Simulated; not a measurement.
All-electron atom: Es26+ in [Xe] 4f14 5d5. All-electron calculation, Dirac Kohn-Sham, relativistic LDA (MacDonald-Vosko exchange, VWN5 correlation), spin-unpolarised, spherical densities, finite nucleus; open shells fill j = l - 1/2 first; Fermi nuclear charge, rms radius 5.85 fm (estimated from 0.836 A^(1/3) + 0.57 fm). Program: a radial shooting solver on a logarithmic mesh with Libxc functionals.

Unscreened Slater integrals over Kohn-Sham orbitals (eV). Large and small components are both included.

integral          value
F0(5d5/2,5d5/2)  35.939
F2(5d5/2,5d5/2)  19.067
F4(5d5/2,5d5/2)  13.198
F0(5d5/2,5d3/2)  36.385
F2(5d5/2,5d3/2)  19.271
G2(5d5/2,5d3/2)  19.184
G4(5d5/2,5d3/2)  13.283
F0(5d5/2,5p3/2)  37.147
F2(5d5/2,5p3/2)  19.705
G1(5d5/2,5p3/2)  24.948
G3(5d5/2,5p3/2)  15.931
F0(5d5/2,5p1/2)  38.741
G3(5d5/2,5p1/2)  14.730
F0(5d3/2,5d3/2)  36.857
F2(5d3/2,5d3/2)  19.529
F0(5d3/2,5p3/2)  37.659
F2(5d3/2,5p3/2)  20.038
G1(5d3/2,5p3/2)  25.432
G3(5d3/2,5p3/2)  16.271
F0(5d3/2,5p1/2)  39.361
G1(5d3/2,5p1/2)  24.492
F0(5p3/2,5p3/2)  38.545
F2(5p3/2,5p3/2)  20.732
F0(5p3/2,5p1/2)  40.407
G2(5p3/2,5p1/2)  20.085
F0(5p1/2,5p1/2)  42.765

The run behind this took 0.16 s of wall time on one thread (processor not recorded).
